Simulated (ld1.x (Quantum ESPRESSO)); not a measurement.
# Logarithmic derivatives: Ni, PAW

nickel (Ni), PAW, made with ld1.x (Quantum ESPRESSO) 7.5 (LDA (PZ), scalar-relativistic). Core [Ar], reference 3d8 4s1 4p0 (charge +1). Waves: 4s (bound): rcut 1.70, rcutus 1.90 bohr; 4s channel at 0.05 Ry: rcut 1.70, rcutus 1.90 bohr; 4p (bound, empty): rcut 2.25, rcutus 3.00 bohr; 4p channel at -0.1 Ry: rcut 2.25, rcutus 3.00 bohr; 3d (bound): rcut 1.25, rcutus 1.45 bohr; 3d channel at -0.8 Ry: rcut 1.25, rcutus 1.45 bohr. Local part: all-electron potential smoothed inside 2.65 bohr (lloc = -1). Core correction: Bessel-smoothed model core inside 1.35 bohr. Augmentation charge: PSQ, inside the norm-conserving radii.

The phase is arctan(r·u′/u) with u = r·R(r), unwrapped; energies in Ry, scanned from -3 to 5 Ry. A pole is an energy at which the radial function vanishes at the test radius. The pseudo phase is shifted by a multiple of π to meet the all-electron one at the reference energy, and phase errors are pseudo minus all-electron; the curves can meet again beyond the range given. Levels narrower than the energy grid can be missing from the lists of poles.

Q: For each channel, where are the poles, and over which energies does the pseudopotential scatter like the atom?

A:

```csv
channel,radius (bohr),reference energy (Ry),"poles, all-electron","poles, pseudo",unbroken range about the reference energy with phases within 0.05 rad,phase error 1 Ry above the reference energy (rad)
s,3.23,-0.99,"-0.45, 4.25","-0.45, 4.29",the whole range,+0.000
p,3.23,-0.57,0.33,"0.33, 4.25",below 1.9,-0.000
d,3.23,-1.34,"-1.32, 1.76","-1.32, 1.78",below 3.2,+0.000
```

Note: ghost state, extra bound levels that the all-electron valence spectrum of the same l lacks: s at -102.7 eV. A true bound ghost makes a file unfit for plane-wave use.

Phases in the s channel:

```csv
E (Ry),all-electron,pseudo
-3.00,1.343,1.343
-2.52,1.303,1.303
-2.04,1.226,1.226
-1.56,1.000,1.000
-1.08,-0.685,-0.685
-0.60,-1.502,-1.502
-0.12,-1.666,-1.666
0.36,-1.778,-1.778
0.84,-1.937,-1.937
1.32,-2.380,-2.378
1.80,-3.779,-3.773
2.28,-4.370,-4.368
2.76,-4.540,-4.538
3.24,-4.621,-4.619
3.72,-4.672,-4.669
4.20,-4.709,-4.706
4.68,-4.742,-4.738
```

Run time: the calculation behind this took 2.6 s on one thread (processor not recorded).
